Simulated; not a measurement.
Harmonic frequencies (cm⁻¹) at PBE0-D4/def2-TZVP from the program: 198, 323, 390, 480, 511, 548, 668, 767, 784, 836, 862, 986, 1063, 1243, 1290, 2379, 2650, 2680.

Which molecule is it?
A. `O=C[SiH](O)Cl`
B. `[AlH2]/[N]=C\S`
C. `N#CO[SiH3]`
D. `B1OBSP1`

D.

Wall-clock times of runs on species here: PBE0-D4/def2-TZVP vibrational analysis (4 runs), 74 s to 3 min each. They ran on 2 threads of Arm Neoverse V1 or Intel Xeon Platinum 8581C. Shared hosts; development build.
